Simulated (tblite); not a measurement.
Species: C5H12BrPSi.
Atom-mapped SMILES: `[PH2:1][Si@@H:2]1[CH2:3][CH2:4][CH2:5][C@H:6]([Br:7])[CH2:8]1` (hydrogens: H9, H10 on P1; H11 on Si2; H12, H13 on C3; H14, H15 on C4; H16, H17 on C5; H18 on C6; H19, H20 on C8)

Computed with GFN2-xTB (tblite), gas phase: L-BFGS steps from a force-field or distance-geometry start until the largest atomic force falls under 0.01 eV/Å.

Step 19: E = -684.6137 eV
```
atom  x, y, z in Å  |  force x, y, z in eV/Å
P1      3.1290   -0.2300   -1.4338   -0.107   0.029   0.023
Si2     1.3051   -0.1912   -0.1209    0.020  -0.004  -0.030
C3      0.0000   -1.4688   -0.6482    0.058  -0.004   0.015
C4     -1.2072   -1.2945    0.2666    0.000  -0.011  -0.023
C5     -1.8712    0.0722    0.0950    0.026  -0.017   0.008
C6     -0.9972    1.2522    0.4956    0.052  -0.087  -0.006
Br7    -2.0999    2.8958    0.2929   -0.032   0.062   0.021
C8      0.2757    1.4100   -0.3018    0.038  -0.020   0.008
H9      3.6520    0.9202   -0.8724    0.051  -0.021  -0.006
H10     3.8132   -1.0526   -0.5568    0.028   0.035  -0.055
H11     1.6605   -0.3848    1.3039   -0.048   0.027  -0.037
H12    -0.3041   -1.2898   -1.6822    0.019  -0.024   0.015
H13     0.3604   -2.4956   -0.6068    0.004  -0.013   0.072
H14    -1.9540   -2.0594    0.0443   -0.048  -0.012  -0.023
H15    -0.9003   -1.4381    1.3049   -0.025   0.061   0.015
H16    -2.1750    0.1857   -0.9504    0.019   0.029   0.040
H17    -2.7739    0.0933    0.7121   -0.036   0.017  -0.066
H18    -0.7722    1.2185    1.5638   -0.013  -0.040  -0.002
H19     0.8162    2.2945    0.0371    0.007   0.005   0.023
H20     0.0378    1.5728   -1.3558   -0.015  -0.012   0.010
```

Step 20: E = -684.6159 eV
```
atom  x, y, z in Å  |  force x, y, z in eV/Å
P1      3.1258   -0.2258   -1.4366   -0.151   0.012  -0.026
Si2     1.3062   -0.1906   -0.1179    0.008  -0.008  -0.095
C3      0.0020   -1.4700   -0.6442    0.035  -0.015   0.019
C4     -1.2088   -1.2944    0.2661   -0.020   0.002  -0.018
C5     -1.8712    0.0728    0.0916    0.027   0.002   0.011
C6     -0.9959    1.2504    0.4978    0.043  -0.091  -0.007
Br7    -2.0980    2.8936    0.2971   -0.033   0.076   0.028
C8      0.2762    1.4087   -0.3013    0.013  -0.003   0.019
H9      3.6496    0.9179   -0.8708    0.073   0.037   0.010
H10     3.8081   -1.0489   -0.5638    0.061  -0.010  -0.025
H11     1.6719   -0.3813    1.3019   -0.051   0.020   0.003
H12    -0.3013   -1.2981   -1.6800    0.030  -0.006   0.023
H13     0.3624   -2.4963   -0.5986    0.012  -0.023   0.080
H14    -1.9564   -2.0577    0.0426   -0.046  -0.025  -0.039
H15    -0.9090   -1.4380    1.3066   -0.008   0.068   0.008
H16    -2.1691    0.1915   -0.9557    0.027   0.008   0.061
H17    -2.7782    0.0957    0.7035   -0.012   0.010  -0.073
H18    -0.7703    1.2136    1.5664   -0.020  -0.040  -0.021
H19     0.8161    2.2936    0.0366    0.015   0.014   0.030
H20     0.0347    1.5739   -1.3543   -0.003  -0.028   0.012
```

Task: Estimate the geometry and energy of step 21. (The exact step hangs on the optimiser's Hessian estimate; all steps are aligned on step 20, rigid shifts and turns removed.)

Result: E = -684.6187 eV, largest force 0.164 eV/Å
```
atom  x, y, z in Å  |  force x, y, z in eV/Å
P1      3.1190   -0.2197   -1.4399   -0.142  -0.003  -0.081
Si2     1.3074   -0.1900   -0.1152   -0.015  -0.013  -0.133
C3      0.0050   -1.4721   -0.6387   -0.009  -0.033   0.027
C4     -1.2111   -1.2945    0.2651   -0.041   0.011  -0.005
C5     -1.8707    0.0735    0.0873    0.021   0.023   0.008
C6     -0.9933    1.2466    0.5007    0.016  -0.056  -0.006
Br7    -2.0958    2.8917    0.3029   -0.023   0.073   0.039
C8      0.2771    1.4071   -0.3005   -0.017   0.020   0.028
H9      3.6483    0.9161   -0.8691    0.082   0.086   0.020
H10     3.8028   -1.0449   -0.5739    0.081  -0.051  -0.007
H11     1.6851   -0.3762    1.2993   -0.056   0.013   0.046
H12    -0.2971   -1.3092   -1.6765    0.045   0.010   0.029
H13     0.3655   -2.4979   -0.5862    0.019  -0.032   0.085
H14    -1.9602   -2.0560    0.0398   -0.032  -0.032  -0.052
H15    -0.9205   -1.4363    1.3088    0.010   0.065  -0.005
H16    -2.1611    0.1997   -0.9616    0.034  -0.019   0.061
H17    -2.7840    0.0991    0.6908    0.016   0.001  -0.069
H18    -0.7680    1.2062    1.5695   -0.024  -0.038  -0.035
H19     0.8162    2.2925    0.0367    0.021   0.019   0.036
H20     0.0304    1.5750   -1.3521    0.013  -0.043   0.014
```

The energy changes by -0.0028 eV. The first-order estimate −F·Δx gives -0.0037 eV and the mean of the old and new forces, exact on a quadratic surface, -0.0028 eV. The step makes an angle of 73° with the force vector and moves no atom by more than 0.014 Å.

What follows is the cost of the whole relaxation. On one thread of an Arm Neoverse V1, shared host with 32 logical CPUs at a one-minute load of 22, this took 0.8 s of wall time.
